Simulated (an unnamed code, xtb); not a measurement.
CH2F3LiSi: which of two structures lies lower

Structure a is a singlet given by its coordinates and structure b is a singlet given by its coordinates. Both are isolated molecules in the gas phase, relaxed with r2SCAN-D4/def2-SVP.

a (Å):

```xyz
8

C    -0.9252   -0.0578    0.5608
F    -2.2555   -2.5145   -0.3769
F     0.1343   -2.0876   -1.2959
F    -0.2356   -2.6002    1.1703
Li   -0.1146   -1.0577    2.2079
Si   -0.8938   -1.6859   -0.1167
H    -0.2786    0.6633    0.0360
H    -1.9355    0.3677    0.6696
```

Close contacts (Å): C1–Li5 2.09, C1–Si6 1.76, F2–Si6 1.62, F3–Si6 1.62, F4–Li5 1.86, F4–Si6 1.71, Li5–Si6 2.53, C1–H7 1.10, C1–H8 1.10.

b (Å):

```xyz
8

C     1.3475   -0.3207   -1.1968
F     0.0079    0.5830    1.2309
F    -1.5297   -0.7334   -0.2549
F    -1.0246    1.4109   -0.9907
Li   -2.5829    0.5742   -0.7937
Si   -0.0210    0.1608   -0.3338
H     1.3430   -0.4685   -2.2794
H     2.2484   -0.6236   -0.6576
```

Close contacts (Å): C1–Si6 1.69, F2–Si6 1.62, F3–Li5 1.76, F3–Si6 1.76, F4–Li5 1.78, F4–Si6 1.73, Li5–Si6 2.64, C1–H7 1.09, C1–H8 1.09.

Task: Estimate which is lower in electronic energy at CCSD(T)/def2-SVP + ΔMP2/def2-TZVPP, and by roughly how much.

Result: The CCSD(T)/def2-SVP + ΔMP2/def2-TZVPP calculation puts structure a lower, by 86.9 kJ/mol.

The same difference at several levels:

```csv
level,geometry,E(b) − E(a) (kJ/mol),departure from the last row (kJ/mol),"job, with rough time for the two"
r2SCAN-D4/def2-SVP,r2SCAN-D4/def2-SVP,+73.8,−13.1,"optimisation, 2.5 min"
HF/def2-SVP,r2SCAN-D4/def2-SVP,+73.4,−13.5,part of the CCSD(T) run
MP2/def2-SVP,r2SCAN-D4/def2-SVP,+72.4,−14.5,part of the CCSD(T) run
CCSD(T)/def2-SVP,r2SCAN-D4/def2-SVP,+69.2,−17.7,single point
CCSD(T)/def2-SVP + ΔMP2/def2-TZVPP,r2SCAN-D4/def2-SVP,+86.9,,"single point, 55 s"
```

None of the levels shown reverses the order. The largest departure from CCSD(T)/def2-SVP + ΔMP2/def2-TZVPP is that of CCSD(T)/def2-SVP, 17.7 kJ/mol. Levels run at GFN2-xTB geometries aren't shown. The last row adds to CCSD(T) the change of the MP2 difference between the two basis sets, here +17.7 kJ/mol, a large step that makes the value less sure.

With harmonic frequencies from r2SCAN-D4/def2-SVP (ideal gas, rigid rotor, one conformer each, 298.15 K, 1 atm): the zero-point term adds −2.8 kJ/mol; ΔH is +85.4 and ΔG +82.9 kJ/mol.

The correlated steps freeze 9 core orbitals; the last core shell of Li is correlated, in a basis made for valence electrons. Mirror images aren't counted in ΔG. Programs: unnamed code; the last row on 1 thread of Arm Neoverse V1 on a shared host.

Cost: 14 timed runs behind this (inputs of 8 atoms), on one thread of Arm Neoverse V1. The machines were shared, so the times are rough. The unnamed code was a development build.
